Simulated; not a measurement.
Values are calculated unless marked as measured or tabulated.
Q: The mean radii <r> (bohr) of the occupied orbitals of an atom or ion are listed with their occupations. Code: a radial shooting solver on a logarithmic mesh with Libxc functionals. Model: non-relativistic Kohn-Sham, TPSS, spin-polarised, spherical densities, point nucleus; meta-GGA in the generalised Kohn-Sham scheme.

orbital  occ.      <r>
1s down     1  0.01481
1s up       1  0.01481
2s up       1  0.06175
2s down     1  0.06175
2p up       3  0.05202
2p down     3  0.05202
3s up       1   0.1524
3s down     1   0.1524
3p up       3   0.1442
3p down     3   0.1442
3d up       5   0.1244
3d down     5   0.1244
4s up       1   0.3178
4s down     1   0.3178
4p up       3   0.3155
4p down     3   0.3155
4d up       5   0.3078
4d down     5   0.3077
4f up       7   0.2870
4f down     7   0.2869
5s up       1   0.6088
5s down     1   0.6088
5p up       3   0.6210
5p down     3   0.6211
5d up       5   0.6465
5d down     3   0.6468

Name the element and its charge. Open shells, if any, are filled with parallel spins first.

A: Z = 102, nobelium, charge +26: No26+ in [Xe] 4f14 5d8. The 1s radius gives Z: for a bare nucleus <r> = 1.5/Z, 0.01471 bohr for Z = 102, and screening makes it slightly larger (0.01481 here). The occupations add up to 76, and the charge is Z minus that.

The calculation behind this needed 0.28 s on one thread (processor not recorded).
